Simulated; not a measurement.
Reactions of `C[O][AlH][SeH]`.

Computed with an electronic-structure code on PBE0-D4/def2-TZVP structures; ΔE is electronic, products minus reactants. CCSD(T)/CBS adds triple-zeta CCSD(T) − MP2 to the extrapolated MP2 energy (def2 sets, frozen cores). This one scheme is used for every species. For Br, Se outer-core shells are correlated without core-valence functions, which leaves a few kJ/mol of doubt a bond. Scalar relativity is left out up to krypton. One conformer a species, not always the lowest.

Q: Order these by ΔE at CCSD(T)/CBS, lowest first. (Estimate.)
A. `C[O][AlH][SeH]` + HBr → `C[O][AlH][Br]` + H₂Se
B. `C[O][AlH][SeH]` + `C[SiH](F)Cl` → `C[Si](F)(Cl)[SeH]` + `C[O][AlH2]`
C. `C[O][AlH][SeH]` + `CO[SiH2]F` → `F[SiH2]OC[SeH]` + `C[O][AlH2]`
D. `C[O][AlH][SeH]` + `[Cl][AlH][Cl]` → `[Cl][Al]([Cl])[SeH]` + `C[O][AlH2]`
E. `C[O][AlH][SeH]` + `FCO[SiH3]` → `FCO[SiH2][SeH]` + `C[O][AlH2]`
F. `C[O][AlH][SeH]` + `N[SiH2]C(O)(F)F` → `N[SiH2][AlH][SeH]` + `COC(O)(F)F`

A: A (-0.48 eV), D (+0.08 eV), E (+0.56 eV), B (+0.65 eV), F (+1.40 eV), C (+1.73 eV).

Largest T1 diagnostic: 0.012, for `C[O][AlH2]`.

Wall times of runs on species here (2 to 11 atoms): PBE0-D4/def2-TZVP relaxation (16 runs), 2.5 to 57 s each; PBE0-D4/def2-TZVP vibrational analysis (12 runs), 3.5 s to 5.4 min each. They ran on 2 to 4 threads of various AMD EPYC, Arm Neoverse and Intel Xeon processors (where recorded). Some hosts were shared with other jobs. The program was a development build.
